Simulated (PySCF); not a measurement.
Ionising HAt

RHF-CCSD(T); H cc-pVTZ, At cc-pVTZ-PP with ECP60; scalar-relativistic core potentials (PySCF 2.14). Neutral (RHF): singlet (closed shell), Re = 1.698 Å, ωe = 2177 cm⁻¹, De = 3.12 eV.

HAt⁺ (UHF): doublet (π ↑), Re = 1.716 Å, ωe = 2103 cm⁻¹. The energies at the minima are -262.17284 hartree for HAt and -261.80511 for HAt⁺.

(1) Work out the adiabatic ionisation energy, without and with harmonic zero-point energies (1 hartree = 27.2114 eV, 1 eV = 8065.5 cm⁻¹), and the change of the bond length.

Correlated steps freeze 4 core orbitals. Spin–orbit coupling is left out, which matters for elements this heavy, above all for dissociation energies. Where the molecule has an RHF reference, its open-shell atoms are computed with UHF. States were picked by a PBE0 search and need not be the measured ground states.

Neutral and ion stand on different kinds of reference determinant, which adds to the error of the difference.

Results:

(1) At CCSD(T): 0.36773 hartree = 10.006 eV between the minima; the zero-point term (2103.0 − 2177.0)/2 cm⁻¹ = -0.005 eV makes it 10.002 eV. Re changes by +1.8 pm against the neutral. The electron leaves a π orbital, which is non-bonding in a hydride.
